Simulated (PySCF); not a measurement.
Field gradients from PBE0/pcSseg-1 densities (PySCF, non-relativistic) at GFN2-xTB geometries, isolated species, one conformer each; χzz is the principal value of largest magnitude, with Q(17O) = −0.0256 b, Q(14N) = 0.02044 b, Q(35Cl) = −0.0817 b. Where η is near 1, a small change in the tensor can flip the sign of χzz. GFN2-xTB bond lengths can be off by several hundredths of an ångström, more for odd bonds, and the gradients follow them. These gradients aren't converged with respect to the basis.

(1) Rank these 17O sites by the size of the quadrupole coupling, smallest first.
A. O9 (silyl ether oxygen) in `[CH3:1][O:2][C@@H:3]1[CH2:4][O:5][Si@H:6]([CH2:7][Cl:8])[O:9]1`
B. The siloxane oxygen of `CN[SiH2]O[SiH2]N([SiH3])[SiH3]`
C. The silanol oxygen of `C[SiH2]N([SiH3])[Si@](N)(O)[SiH3]`
D. The furan-type oxygen of `Clc1cocp1`
E. O2 (ether oxygen) in `[CH3:1][O:2][C@@H:3]1[C@@H:4]([Cl:5])[C@H:6]1[O:7][SiH2:8][OH:9]`
F. O3 (silyl ether oxygen) in `[CH3:1][CH2:2][O:3][Si:4]([OH:5])([OH:6])/[CH:7]=[CH:8]/[Cl:9]`

(2) Rank these 14N sites by the size of the quadrupole coupling, smallest first.
A. N3 (nitrogen bridging silicon atoms) in `[CH3:1][SiH2:2][N:3]([SiH3:4])[Si@:5]([NH2:6])([OH:7])[SiH3:8]`
B. The nitrile nitrogen of `CC(C)C(C)(C)C#N`
C. N5 (pyridine-type nitrogen) in `[CH3:1][c:2]1[cH:3][n:4][n:5][s:6]1`
D. The primary amine nitrogen of `C[C@@H]1C=CC[C@@H]1CN`
E. N3 (pyridine-type nitrogen) in `[CH3:1][c:2]1[n:3][n:4][c:5]([SiH3:6])[c:7]([CH3:8])[c:9]1[C:10]#[N:11]`

(3) Rank these 35Cl sites by the size of the quadrupole coupling, smallest first.
A. The vinyl chlorine of `CCO[Si](O)(O)/C=C/Cl`
B. The alkyl chlorine of `CO[C@@H]1[C@@H](Cl)[C@H]1O[SiH2]O`
C. The silicon-bound chlorine of `CO[Si@@H](Cl)OCC(C)=O`
D. The aryl chlorine of `Clc1cocp1`
E. The vinyl chlorine of `O=C=C(Cl)/C=C/[SiH3]`

## Answers

(1) B (5.726 MHz), D (8.564 MHz), C (9.017 MHz), A (9.512 MHz), F (10.11 MHz), E (12.19 MHz).

(2) A (2.766 MHz), B (4.610 MHz), C (4.968 MHz), D (5.590 MHz), E (5.876 MHz).

(3) C (37.00 MHz), A (71.21 MHz), B (75.68 MHz), D (79.36 MHz), E (85.67 MHz).

All sites together:

```
nucleus                                                                                                    site  Vzz (au)     η  χzz (MHz)
    17O               O9 (silyl ether oxygen) in [CH3:1][O:2][C@@H:3]1[CH2:4][O:5][Si@H:6]([CH2:7][Cl:8])[O:9]1     1.581  0.35     -9.512
    17O                   O2 (ether oxygen) in [CH3:1][O:2][C@@H:3]1[C@@H:4]([Cl:5])[C@H:6]1[O:7][SiH2:8][OH:9]    -2.027  0.99      12.19
    17O                                                 the silanol oxygen of C[SiH2]N([SiH3])[Si@](N)(O)[SiH3]     1.499  0.38     -9.017
    17O               O3 (silyl ether oxygen) in [CH3:1][CH2:2][O:3][Si:4]([OH:5])([OH:6])/[CH:7]=[CH:8]/[Cl:9]     1.681  0.39     -10.11
    17O                                                   the siloxane oxygen of CN[SiH2]O[SiH2]N([SiH3])[SiH3]     0.952  0.49     -5.726
    17O                                                                      the furan-type oxygen of Clc1cocp1     1.424  0.12     -8.564
    14N                                      N5 (pyridine-type nitrogen) in [CH3:1][c:2]1[cH:3][n:4][n:5][s:6]1    -1.034  0.45     -4.968
    14N                                                                 the nitrile nitrogen of CC(C)C(C)(C)C#N    -0.960  0.04     -4.610
    14N  N3 (pyridine-type nitrogen) in [CH3:1][c:2]1[n:3][n:4][c:5]([SiH3:6])[c:7]([CH3:8])[c:9]1[C:10]#[N:11]    -1.223  0.08     -5.876
    14N  N3 (nitrogen bridging silicon atoms) in [CH3:1][SiH2:2][N:3]([SiH3:4])[Si@:5]([NH2:6])([OH:7])[SiH3:8]    -0.576  0.08     -2.766
    14N                                                     the primary amine nitrogen of C[C@@H]1C=CC[C@@H]1CN    -1.164  0.11     -5.590
   35Cl                                                                          the aryl chlorine of Clc1cocp1     4.134  0.04     -79.36
   35Cl                                                              the vinyl chlorine of O=C=C(Cl)/C=C/[SiH3]     4.463  0.06     -85.67
   35Cl                                                     the silicon-bound chlorine of CO[Si@@H](Cl)OCC(C)=O     1.927  0.16     -37.00
   35Cl                                                              the vinyl chlorine of CCO[Si](O)(O)/C=C/Cl     3.709  0.15     -71.21
   35Cl                                                 the alkyl chlorine of CO[C@@H]1[C@@H](Cl)[C@H]1O[SiH2]O     3.942  0.05     -75.68
```

Run times: 12 timed runs behind this (PBE0/pcSseg-1 NMR shielding; inputs of 8 to 22 atoms) needed 9.6 to 84 s of wall time each (median 43 s), on one thread of various AMD EPYC, Arm Neoverse and Intel Xeon processors (where recorded). Some hosts were shared, so the times are rough.
